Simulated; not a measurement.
All-electron atom: Yb II in [Xe] 4f14 5d0.5 6s0.5 (fractional occupations, a model configuration). Method: scalar-relativistic Kohn-Sham, SCAN, spin-unpolarised, spherical densities, finite nucleus; meta-GGA in the generalised Kohn-Sham scheme; Fermi nuclear charge, rms radius 5.3108 fm; computed with a radial shooting solver on a logarithmic mesh with Libxc functionals.

Radial electron density D(r) = 4 pi r^2 rho(r):

```
   r/bohr * D(r) (the largest magnitude, 124, reaches the edge; | marks zero)
 0.001806 |      *
 0.002467 |         *
 0.003344 |              *
 0.004568 |                     *
 0.006192 |                             *
 0.008459 |                                    *
  0.01146 |                                        *
  0.01554 |                                         *
  0.02123 |                                     *
  0.02877 |                                     *
   0.0393 |                                            *
  0.05326 |                                                      *
  0.07276 |                                                     *
  0.09861 |                                           *
   0.1347 |                                             *
   0.1826 |                                                 *
   0.2474 |                                *
    0.338 |                       *
   0.4581 |                            *
   0.6259 |                    *
   0.8483 |         *
    1.159 |     *
    1.571 |  *
    2.146 |*
    2.908 *
    3.941 *
    5.384 *
    7.297 *
    9.968 *
```

D(r) has 4 maxima, at r = 0.0135, 0.0605, 0.169, 0.458 bohr, and minima at 0.0257, 0.110, 0.322 bohr, inside which lie 1.91, 11.13, 29.67 electrons.

Cost: the run behind this needed 0.2 s of wall time on one thread (processor not recorded).
